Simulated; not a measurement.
Reaction (formal exchange of groups at a B–N bond): `NB(Cl)Cl` + `CCC(C)C#N` → `N#CB(Cl)Cl` + `CCC(C)N`

Isolated molecules relaxed with PBE0-D4/def2-TZVP; ΔE leaves out vibrations. CCSD(T)/CBS adds triple-zeta CCSD(T) − MP2 to the extrapolated MP2 energy (def2 sets, frozen cores). This one scheme is used for every species. DFT in def2-TZVPP. HSE06 is defined as in plane-wave codes. Each species was taken in one conformer, which may not be the lowest.

`NB(Cl)Cl`:

Z-matrix (Å, degrees):
```
N
B 1 1.384
H 1 1.005 2 122.3
H 1 1.005 2 122.3 3 180.0
Cl 2 1.761 1 120.3 3 -180.0
Cl 2 1.761 1 120.3 3 0.0
```

`CCC(C)C#N`:

```xyz
15

C    -0.242   -1.286    1.489
C    -0.303   -0.838    0.041
C     0.390    0.504   -0.218
C     0.385    0.883   -1.697
C    -0.229    1.560    0.577
N    -0.734    2.389    1.195
H    -0.740   -2.249    1.620
H    -0.730   -0.564    2.148
H     0.793   -1.399    1.825
H    -1.344   -0.761   -0.289
H     0.177   -1.579   -0.606
H     1.429    0.428    0.126
H     0.890    1.834   -1.866
H    -0.638    0.969   -2.068
H     0.896    0.111   -2.275
```

`N#CB(Cl)Cl`:

```xyz
5

N    -1.434    0.109    1.631
C    -0.675    0.052    0.767
B     0.335   -0.025   -0.381
Cl    0.597   -1.542   -1.165
Cl    1.178    1.406   -0.852
```

`CCC(C)N`:

Z-matrix (Å, degrees):
```
C
C 1 1.518
H 1 1.094 2 111.1
H 1 1.093 2 111.8 3 120.4
H 1 1.092 2 111.4 3 -119.9
C 2 1.530 1 114.1 3 -57.7
H 2 1.098 1 109.9 3 -179.8
H 2 1.096 1 109.3 3 64.0
N 6 1.457 2 114.9 1 -60.0
C 6 1.517 2 110.9 1 176.4
H 6 1.098 2 107.7 1 58.3
H 9 1.015 6 110.0 2 -60.8
H 9 1.012 6 111.0 2 57.4
H 10 1.095 6 110.4 2 62.8
H 10 1.092 6 111.3 2 -56.6
H 10 1.091 6 110.6 2 -177.8
```

| level | ΔE (kJ/mol) | difference from CCSD(T)/CBS |
| --- | --- | --- |
| B97M-V | 154.6 | -4.3 |
| HSE06-D4 | 161.2 | 2.3 |
| BHLYP-D4 | 166.7 | 7.8 |
| PBE | 152.9 | -6.0 |
| r2SCAN0 | 166.0 | 7.1 |
| CAM-B3LYP | 163.9 | 5.0 |
| LC-ωPBE | 168.8 | 9.9 |
| RPA@PBE/def2-TZVPP | 146.1 | -12.8 |
| HF/def2-TZVPP | 172.2 | 13.3 |
| CCSD/CBS(def2) | 162.1 | 3.2 |
| CCSD(T)/CBS | 158.9 | 0 |

Largest T1 diagnostic among the species: 0.014.

At CCSD(T), def2-SVP lies −7.5 kJ/mol from the extrapolated value and def2-TZVPP −3.5 kJ/mol. Leaving LDA and LC-ωPBE aside and taking each functional with its dispersion term where it has one, the values, not all of them listed here, spread over 18.1 kJ/mol, from revPBE-D4 to BHLYP-D4. LDA lies +7.7 kJ/mol from PBE without D4.

CCSD(T)/CBS has its own doubt, a few kJ/mol and more with outer-core shells, so smaller differences from it don't rank the levels.

Wall times of runs on species here (5 to 16 atoms): revPBE-D4/def2-TZVPP single point (4 runs), 1.5 to 19 s each on 2 to 4 threads, plus one NVIDIA H100 GPU for one of the runs; BHLYP-D4/def2-TZVPP single point (4 runs), 2.5 to 12 s each on 2 to 4 threads, plus one NVIDIA H100 GPU for one of the runs; B97M-V/def2-TZVPP single point (4 runs), 5 to 19 s each on 2 to 4 threads, plus one NVIDIA H100 GPU for one of the runs; PBE0-D4/def2-TZVP vibrational analysis (4 runs), 59 s to 4.7 min each on 2 to 4 threads, plus one NVIDIA H100 GPU for one of the runs. They ran on AMD EPYC 7R13 or Intel Xeon Platinum 8375C. The hosts and some GPUs were shared, and the program was a development build.
